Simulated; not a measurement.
Someone proposes this structure and relaxes it. S2Si3, start arrangement: trapezoid, atoms in the order Si-Si-S-Si-S.

```xyz
5

Si    -2.2473    -0.7821     0.0000
Si    -1.1237     1.1731     0.0000
S      0.0000    -0.7821     0.0000
Si     1.1237     1.1731     0.0000
S      2.2473    -0.7821     0.0000
```
Charge 0, spin multiplicity 1.

Method: PBE-D3(BJ)/def2-TZVP, restricted as run.

After 20 energy evaluations the energy has fallen by 402.2 kJ/mol and the atoms rearrange to a network that is three-dimensional, 6 bonds (2 S with 2 neighbours, 2 Si with 2 neighbours, 1 Si with 4 neighbours). Against the start: No longer counted as bonds: S3–Si4 (2.26 → 3.83 Å), S3–S5 (2.25 → 3.66 Å). Newly counted as bonds: Si2–S5 (3.90 → 2.26 Å). The end point (C2): minimum.

Final geometry:
Distances (Å): Si1–Si2 2.337, Si1–S3 2.127, Si2–S3 2.258, Si2–Si4 2.336, Si2–S5 2.258, Si4–S5 2.127; angles (°): Si2–Si1–S3 60.6, Si1–Si2–S3 55.1, Si1–Si2–Si4 162.2, Si1–Si2–S5 113.1, S3–Si2–Si4 112.9, S3–Si2–S5 108.1, Si4–Si2–S5 55.1, Si1–S3–Si2 64.3, Si2–Si4–S5 60.6, Si2–S5–Si4 64.3.

Another start of this set ends 83.2 kJ/mol lower at this level (three-dimensional, each S bound to all three Si; C2v). The run left the plane of its flat start without a push: numerical noise or an electronic solution of lower symmetry broke it. The multiplicity was held at 1; other spin states were not compared, and one may lie lower. Bonds are judged by distance (1.2 times the sum of covalent radii, 1.32 for bridging hydrogen, 1.5 where pieces are held stiffly; atoms across a flat four-ring of two O, N, S or halogen bridges, and doubly bridged s-block atoms, are not joined).
